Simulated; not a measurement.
GeH₄OSi, SMILES `[SiH3][O][GeH]`. Charge 0, multiplicity 1.

Z-matrix (Å, degrees):
```
Si
O 1 1.643
H 1 1.485 2 109.3
H 1 1.490 2 110.8 3 120.2
H 1 1.485 2 109.3 3 -119.6
Ge 2 1.789 1 134.1 3 -120.3
H 6 1.605 2 93.5 1 180.0
```

Question: List the harmonic frequencies (cm⁻¹, unscaled) at PBE0-D4/def2-TZVP. (An estimate is asked.)

Answer: the program gave: 86, 116, 197, 510, 719, 723, 780, 951, 955, 973, 1003, 1882, 2203, 2230, 2231.

Question: Is this a minimum?

Answer: Yes, all 15 modes are real.

Question: Give the ideal-gas thermochemistry at 298.15 K and 1 bar (rigid rotor, harmonic oscillator; point group Cs, symmetry number 1).

Answer: Zero-point energy 93.1 kJ/mol; H(298) − E = 110.1 kJ/mol; entropy 319.4 J/(mol·K), of which translation 168.6, rotation 105.0, vibration 45.7; G(298) − E = 14.9 kJ/mol. Modes under 100 cm⁻¹ are hindered rotations or soft bends, so the harmonic entropy is rough.

Question: Rotational constants (cm⁻¹)?

Answer: 1.232, 0.07092, 0.06868.

Wall times of runs on this molecule (7 atoms): PBE0-D4/def2-TZVP relaxation, 17 s; PBE0-D4/def2-TZVP vibrational analysis, 73 s. They ran on 2 threads (processor not recorded). The program was a development build.
